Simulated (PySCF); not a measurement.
**NMR problem set**

[PySCF 2.14.0 with density-fitted response routines: geometry: GFN2-xTB; shieldings: GIAO PBE0/pcSseg-1; in vacuum; single conformer; equivalent nuclei averaged; relativity neglected]

Referencing at the same level of theory: ¹H and ¹³C against TMS. Splittings of carbon signals by F and P are missing where no couplings were computed. Where no couplings were computed, multiplicities follow the n + 1 count of equivalent neighbours, and m marks all less simple cases (inequivalent or close neighbours, rings, F or P nearby). Shifts are as computed. Against solution values, carbons near 30 ppm lie about +3 ppm off and those near 130 ppm about +5 ppm. Of 1211 compounds with measured shifts, 218 miss one by over three times the rms of a fit or turn the order of signals round; such compounds aren't used in these exercises. OH and NH positions are gas-phase values without hydrogen bonding to other molecules.

**Question.** C6H7FOSi. ¹H NMR (600 MHz, computed): δ 6.34 (m, 1H), 6.23 (m, 1H), 5.28 (m, 1H), 4.87 (m, 1H), 4.41 (m, 1H), 2.24 (m, 1H), 1.36 (d, 1H). ¹³C{¹H} NMR (computed): δ 140.9, 117.6, 86.7, 77.9, 57.6, 17.2. Identify the compound.

**Answer.** SMILES C#C[C@@H]1C(=C)[C@@H]1O[SiH2]F. The formula gives 4 degrees of unsaturation (1 ring in the answer). 6 carbon signals for 6 carbons: no two carbons are equivalent. Carbon types of the structure: 2 × C, 3 × CH, 1 × CH2, leaving 2 H on heteroatoms. δC 140.9: fully substituted alkene carbon; as expected for a trigonal carbon in a double bond. δC 117.6: terminal =CH2 carbon; the olefinic region. δC 86.7: alkyne carbon; sp carbons lie upfield of alkene carbons because the cylindrical π system leaves one tensor component strongly shielded. δC 77.9: terminal alkyne carbon; the triple bond shields along its axis, which puts it between sp3 and sp2 carbons.

The data come from this structure; uniqueness wasn't tested.

**Question.** C4H8N2OSi. ¹H NMR (400 MHz, computed): δ 7.36 (m, 1H), 6.47 (m, 1H), 5.46 (s, 2H), 2.42 (s, 3H), 2.01 (br s, 1H). ¹³C{¹H} NMR (computed): δ 148.5, 140.5, 116.0, 16.5. Identify the compound.

**Answer.** SMILES Cc1cn([SiH2]O)cn1. Rings plus π bonds: 3 (1 ring in the answer). 4 carbon signals for 4 carbons: no two carbons are equivalent. Carbon types of the structure: 1 × C, 2 × CH, 1 × CH3, leaving 3 H on heteroatoms. δC 148.5: substituted aromatic carbon next to a ring nitrogen. δC 140.5: aromatic CH between two ring heteroatoms. δC 116.0: aromatic CH next to a ring nitrogen. δH 2.01: hydrogen on an oxygen bonded to Si; labile proton, position sensitive to the medium.

This is the structure that produced the data.

**Question.** C7H5O2P. ¹H NMR (400 MHz, computed): δ 10.04 (m, 1H), 3.99 (s, 1H), 3.00 (m, 3H). ¹³C{¹H} NMR (computed): δ 212.0 (C), 179.7 (CH), 166.3 (C), 144.4 (C), 108.2 (CH), 80.6 (C), 22.0 (CH3). What is it?

**Answer.** `p1c(C#C)c(C=O)oc1C`. 7 carbon signals for 7 carbons: no two carbons are equivalent. Carbon types of the structure: 4 × C, 2 × CH, 1 × CH3, which accounts for all hydrogens. δC 179.7: aldehyde carbonyl carbon; low-lying n→π* states of the double bond to the heteroatom give a large paramagnetic term (-235 ppm). δC 144.4: substituted aromatic carbon. δC 80.6: alkyne carbon; sp carbons lie upfield of alkene carbons because the cylindrical π system leaves one tensor component strongly shielded. δH 10.04: hydrogen on an aldehyde carbonyl carbon; the C=O anisotropy and electron withdrawal place aldehyde protons far downfield.

This is the structure that produced the data.

Time and hardware: 3 timed runs behind this (PBE0/pcSseg-1 NMR shielding; inputs of 15 to 16 atoms) needed 27 to 67 s of wall time each, on one thread of Arm Neoverse N1 or Arm Neoverse V2 (where recorded). Some hosts were shared with other jobs, which can slow a run.
